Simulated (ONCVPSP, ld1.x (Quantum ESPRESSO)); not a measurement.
## Hardness and transferability of assorted potentials

Generated with ld1.x 7.5 (TM, RRKJ, ultrasoft, PAW), atompaw 4.2 or ONCVPSP 4.0.1. The cutoff is in Ry: for ld1.x and atompaw files where the sum of valence levels is converged to 10 mRy in a Bessel basis, for ONCV files where the hardest occupied wave has 1 mHa per electron of residual kinetic energy. The error is the largest all-electron minus pseudo excitation energy over each file’s own test configurations (ionisations up to +4, promotions, holes and added fractions of an electron), all of which were solved. The labels leave out finer settings (local radius, basis sizes, second energies), which also bear on the numbers. Spin-polarised tests are not counted. The rows are a selection from randomly drawn settings: files with unsolved tests, undetermined cutoffs or missed reference levels are left out.

A true bound ghost makes a file unfit for plane-wave use even where its test errors are small: the radial tests pick states by their node count and pass the ghost by.

| element | potential | cutoff (Ry) | largest error (meV) | bound ghosts |
| --- | --- | --- | --- | --- |
| H | TM, Wu–Cohen, non-relativistic, rc 0.70/0.70 (sp), local s, core correction no, reference 1s0.75 | 30 | 0.0 | none |
| N | ONCV, BLYP, scalar-relativistic, rc 0.95/1.45 (sp), local smoothed, core correction yes, reference 2s2 2p3, qcut 8/9.2, projectors 2/1 | 57 | +514 | none |
| Mn | ONCV, PBEsol, scalar-relativistic, rc 0.95/0.90/1.90 (spd), local smoothed, core correction yes, reference 3s2 3p6 3d4, qcut 6.3/10.8/6.8, projectors 1/2/3 | 368 | +569 | none |
| Se | ONCV, PBE, scalar-relativistic, rc 1.25/1.55 (sp), local smoothed, core correction yes, reference 4s1.75 4p4.25, qcut 6.4/5.2, projectors 1/2 | 23 | -22 | s |
| Tl | ONCV, PBEsol, scalar-relativistic, rc 1.15/1.40/2.00 (spd), local smoothed, core correction yes, reference 5s2 5p6 5d10 6s2, qcut 9.1/11.7/8.5, projectors 2/3/2 | 84 | -25 | s |
| Pb | ONCV, PBE, fully relativistic, rc 1.45/1.70/1.95 (spd), local smoothed, core correction yes, reference 5s2 5p6 5d10 6s2 6p1.5, qcut 9.7/9.9/9.7, projectors 2/2/1 | 65 | -1.8 | none |
| U | ONCV, PBE, scalar-relativistic, rc 2.65/2.95/3.25/1.70 (spdf), local smoothed, core correction yes, reference 5f3 6s2 6p6 6d1 7s1 7p1, qcut 4.6/5/5.1/8.1, projectors 2/2/3/1 | 63 | +76 | s |

**Question.** Fill in the row for Hg: ONCV, PBEsol, scalar-relativistic, rc 1.45/1.25/2.25 (spd), local smoothed, core correction yes, reference 5s2 5p6 5d10 6s1, qcut 6.3/11.8/6.5, projectors 2/2/3.

**Answer.** cutoff 94 Ry, largest error -740 meV, bound ghosts: none.

**Question.** Fill in the row for Mo: ONCV, PBE, fully relativistic, rc 1.20/2.05/2.45/1.90 (spdf), local smoothed, core correction no, reference 4s2 4p6 4d4, qcut 5.9/6.5/5.3/5.6, projectors 2/2/1/1.

**Answer.** cutoff 146 Ry, largest error +36 meV, bound ghosts: none.

**Question.** Fill in the row for Mg: ONCV, PBEsol, scalar-relativistic, rc 1.40/1.05 (sp), local smoothed, core correction yes, reference 2s2 2p6 3s1 3p1, qcut 11.2/11.2, projectors 2/2.

**Answer.** cutoff 109 Ry, largest error +299 meV, bound ghosts: none.

Cost: 10 timed runs behind this took 1.3 to 8.9 s of wall time each (median 5.6 s), on one thread (processor not recorded).
